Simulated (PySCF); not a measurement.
C4H7O2 (SMILES [CH2]COC(C)=O), doublet, at a GFN2-xTB geometry.

Here is a job for PySCF.
```python
from pyscf import gto, scf, dft

mol = gto.M(
    atom='''
C     2.03808546   -0.02374396    0.44977087
C     1.36904168    0.21242418   -0.83209906
O    -0.00176593   -0.27401931   -0.86901034
C    -0.76179058    0.01957514    0.18237362
C    -2.16946993   -0.48643755   -0.00846824
O    -0.36942001    0.61570237    1.15131265
H     2.45168114    0.78541232    1.01386328
H     2.01397120   -1.00413598    0.88465910
H     1.83135593   -0.34816588   -1.65651272
H     1.35380727    1.27771201   -1.08252519
H    -2.17785247   -1.31986617   -0.70358173
H    -2.77431590    0.32152721   -0.41601349
H    -2.58435942   -0.77685491    0.95222934
''',
    basis='3-21g',
    spin=1,
    verbose=4,
)

mf = dft.UKS(mol)
mf.xc = 'm062x'
mf.kernel()
```

What is the computed nuclear repulsion energy (M062X/3-21G run with PySCF)?

241.1920 Eh

What is the computed number of basis functions (M062X/3-21G)?

68

Give the <S^2> at the level M062X/3-21G.

0.754

Estimate the total energy that M062X/3-21G returns for this input.

-305.1869 Eh

These values belong to the state on which the SCF converged, which isn't shown to be the lowest.

Roughly what does it cost on one core?

about 16 core-seconds (a rough figure).
